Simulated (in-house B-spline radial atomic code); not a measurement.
RPA and G0W0 for Sg VII (Sg6+), [Rn] 5f14, as one setting changes: the share of exact exchange in the PBE hybrid start. A dash marks a level of low quasi-particle weight. Computed with an all-electron radial atomic-structure program (B-spline basis): all electrons, scalar-relativistic (spin-free one-electron X2C), finite nucleus, each spin shell either full or empty, empty states to l = 9 with an (l + 1/2)⁻⁴ tail; G0W0 by contour deformation at full frequency.

Without the two-electron picture change, the correlation of inner shells comes somewhat too large for so heavy an element.

| share of exact exchange in the PBE hybrid start | mean-field level (eV) | G0W0 level (eV) | RPA correlation (Eh) |
| --- | --- | --- | --- |
| 0 | -98.54 | 5f -109.65 | -9.9008 |
| 0.1 | ? | ? | ? |
| 0.2 | -101.21 | 5f -109.65 | -9.7852 |
| 0.3 | ? | ? | ? |
| 0.4 | -103.90 | 5f -109.62 | -9.6745 |
| 0.5 | -105.26 | 5f -109.60 | -9.6208 |
| 0.6 | -106.61 | 5f -109.57 | -9.5682 |
| 0.7 | -107.98 | 5f -109.54 | -9.5167 |
| 0.8 | -109.35 | 5f -109.50 | -9.4661 |
| 0.9 | -110.72 | 5f -109.47 | -9.4165 |
| 1 | -112.10 | 5f -109.42 | -9.3677 |

Question: What belongs in the row for 0.1?

Answer: mean-field level (eV): -99.87; G0W0 level (eV): 5f -109.66; RPA correlation (Eh): -9.8424.

Question: What belongs in the row for 0.3?

Answer: mean-field level (eV): -102.55; G0W0 level (eV): 5f -109.64; RPA correlation (Eh): -9.7292.

Question: At what share of exact exchange does G0W0 leave the highest level unchanged?

Answer: Near 0.81, where the shift changes sign (-0.158 eV at 0.8, +1.253 eV at 0.9).

Run times: 6 timed runs behind this needed 10 to 12 s of wall time each (median 11 s), on one thread of Arm Neoverse N1. The hosts were shared with other jobs.
